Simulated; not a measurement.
Values are calculated unless marked as measured or tabulated.
All-electron atom: Ra in [Hg] 6p5 7s2 6d1 (not the ground configuration). Code: a radial shooting solver on a logarithmic mesh with Libxc functionals. Model: scalar-relativistic Kohn-Sham, PBE, spin-polarised, spherical densities, point nucleus; open shells are filled with parallel spins first (spin-orbit coupling, left out, can overturn this in heavy ions).

Unscreened Slater integrals over Kohn-Sham orbitals (hartree). They are taken over the spin-up orbitals. Empty in this configuration: 7p.

| integral | value |
|---|---|
| F0(6d,6d) | 0.25058 |
| F2(6d,6d) | 0.12838 |
| F4(6d,6d) | 0.083844 |
| F0(6d,7s) | 0.22155 |
| G2(6d,7s) | 0.091547 |
| F0(6d,6p) | 0.30556 |
| F2(6d,6p) | 0.13166 |
| G1(6d,6p) | 0.13250 |
| G3(6d,6p) | 0.082642 |
| F0(6d,6s) | 0.31643 |
| G2(6d,6s) | 0.059422 |
| F0(6d,7p) | 0.17090 |
| F2(6d,7p) | 0.067520 |
| G1(6d,7p) | 0.050921 |
| G3(6d,7p) | 0.035573 |
| F0(7s,7s) | 0.20468 |
| F0(7s,6p) | 0.25126 |
| G1(7s,6p) | 0.024836 |
| F0(7s,6s) | 0.25715 |
| G0(7s,6s) | 0.010397 |
| F0(7s,7p) | 0.16445 |
| G1(7s,7p) | 0.088055 |
| F0(6p,6p) | 0.43776 |
| F2(6p,6p) | 0.23918 |
| F0(6p,6s) | 0.47911 |
| G1(6p,6s) | 0.29909 |
| F0(6p,7p) | 0.18296 |
| F2(6p,7p) | 0.039172 |
| G0(6p,7p) | 0.0065921 |
| G2(6p,7p) | 0.0090508 |
| F0(6s,6s) | 0.54086 |
| F0(6s,7p) | 0.18569 |
| G1(6s,7p) | 0.011799 |
| F0(7p,7p) | 0.14332 |
| F2(7p,7p) | 0.077240 |

Derived for the open shells (J is the average intra-shell exchange parameter used in DFT+U). 6p: J = F2/5 = 0.04784 hartree. 6d: Racah B = F2/49 - 5 F4/441 = 0.001669 hartree, C = 35 F4/441 = 0.006654 hartree, C/B = 3.99, F4/F2 = 0.653, J = (F2 + F4)/14 = 0.01516 hartree.

Time and hardware: the calculation behind this took 0.42 s of wall time on one thread (processor not recorded).
